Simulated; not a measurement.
Values are calculated unless marked as measured or tabulated.
Db2+, 103 electrons, occupied as [Rn] 5f13.5 6d2 7s1 7p0.5 (fractional occupations, a model configuration). Level of theory: scalar-relativistic Kohn-Sham, PBEsol, spin-polarised, spherical densities, point nucleus; open shells are filled with parallel spins first (spin-orbit coupling, left out, can overturn this in heavy ions) (a radial shooting solver on a logarithmic mesh with Libxc functionals).

Unscreened Slater integrals over Kohn-Sham orbitals (eV). They are taken over the spin-up orbitals.

integral,value
"F0(7p,7p)",6.9905
"F2(7p,7p)",3.8689
"F0(7p,6d)",8.2343
"F2(7p,6d)",3.3010
"G1(7p,6d)",1.8899
"G3(7p,6d)",1.4790
"F0(7p,7s)",7.7955
"G1(7p,7s)",4.2221
"F0(7p,5f)",9.0529
"F2(7p,5f)",1.4862
"G2(7p,5f)",0.38728
"G4(7p,5f)",0.34796
"F0(6d,6d)",11.817
"F2(6d,6d)",6.3023
"F4(6d,6d)",4.2013
"F0(6d,7s)",10.129
"G2(6d,7s)",3.8886
"F0(6d,5f)",14.767
"F2(6d,5f)",4.3573
"F4(6d,5f)",2.1816
"G1(6d,5f)",1.8400
"G3(6d,5f)",1.5111
"G5(6d,5f)",1.1771
"F0(7s,7s)",9.2079
"F0(7s,5f)",11.631
"G3(7s,5f)",0.60440
"F0(5f,5f)",27.753
"F2(5f,5f)",13.934
"F4(5f,5f)",9.1836
"F6(5f,5f)",6.7794

Derived for the open shells (J is the average intra-shell exchange parameter used in DFT+U). 5f: F4/F2 = 0.659, F6/F2 = 0.487, J = (286 F2 + 195 F4 + 250 F6)/6435 = 1.161 eV. 6d: Racah B = F2/49 - 5 F4/441 = 0.08098 eV, C = 35 F4/441 = 0.3334 eV, C/B = 4.12, F4/F2 = 0.667, J = (F2 + F4)/14 = 0.7503 eV. 7p: J = F2/5 = 0.7738 eV.

Time and hardware: the calculation behind this needed 0.46 s on one thread (processor not recorded).
